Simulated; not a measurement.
# A geometry optimisation of CH8Al2Si with r2SCAN-D4/def2-SVP

The starting geometry of this gas-phase singlet was optimised with GFN2-xTB.

```yaml
atoms:
  - { symbol: C, position_ang: [-1.2396, -1.5046, 1.7900] }
  - { symbol: Al, position_ang: [0.4748, -0.8167, 1.0030] }
  - { symbol: Al, position_ang: [1.9586, -1.1965, -1.2425] }
  - { symbol: Si, position_ang: [2.5943, 0.3451, 0.6076] }
  - { symbol: H, position_ang: [-1.1700, -2.5821, 2.0136] }
  - { symbol: H, position_ang: [-2.0510, -1.4093, 1.0489] }
  - { symbol: H, position_ang: [-1.5964, -1.0170, 2.7085] }
  - { symbol: H, position_ang: [0.3597, -0.6837, -1.3088] }
  - { symbol: H, position_ang: [2.5367, 1.8193, 0.8956] }
  - { symbol: H, position_ang: [3.5512, 0.0168, 1.7234] }
  - { symbol: H, position_ang: [1.6473, -2.4429, -0.1552] }
  - { symbol: H, position_ang: [2.6892, -1.5478, -2.6055] }
```

Q: Where would you expect an optimisation with r2SCAN-D4/def2-SVP to take it?

A: New bonds form, giving a structure with H8 bridging Al3 and Al2, H11 bridging Al3 and Al2, given below by its coordinates. Contacts that close: Al2–H8 (2.32 → 1.78 Å), Al2–H11 (2.32 → 1.78 Å).

The energy falls by 0.85 eV over 23 steps:

```
step  E − E(last) (eV)
   1             0.847
   3             0.154
   6             0.016
   8             0.012
  11             0.006
  13             0.005
  16             0.002
  18             0.000
  21             0.000
  23             0.000
```

Final geometry (Å):

```yaml
atoms:
  - { symbol: C, position_ang: [-1.1685, -1.5811, 1.6267] }
  - { symbol: Al, position_ang: [0.5013, -0.9736, 0.8210] }
  - { symbol: Al, position_ang: [2.0081, -0.9718, -1.1596] }
  - { symbol: Si, position_ang: [2.6041, 0.2459, 0.8560] }
  - { symbol: H, position_ang: [-0.9777, -2.1739, 2.5370] }
  - { symbol: H, position_ang: [-1.7496, -2.2084, 0.9310] }
  - { symbol: H, position_ang: [-1.8017, -0.7276, 1.9215] }
  - { symbol: H, position_ang: [0.3584, -0.4104, -0.8659] }
  - { symbol: H, position_ang: [2.5984, 1.7421, 0.8319] }
  - { symbol: H, position_ang: [3.7378, -0.2507, 1.6969] }
  - { symbol: H, position_ang: [1.4003, -2.2276, -0.0749] }
  - { symbol: H, position_ang: [2.2439, -1.4823, -2.6429] }
```

Frequencies at the end are all real (lowest 78 cm⁻¹). Run with an electronic-structure code, 38 s on 2 threads of Intel(R) Xeon(R) 6975P-C (Granite Rapids), with other jobs on the host.
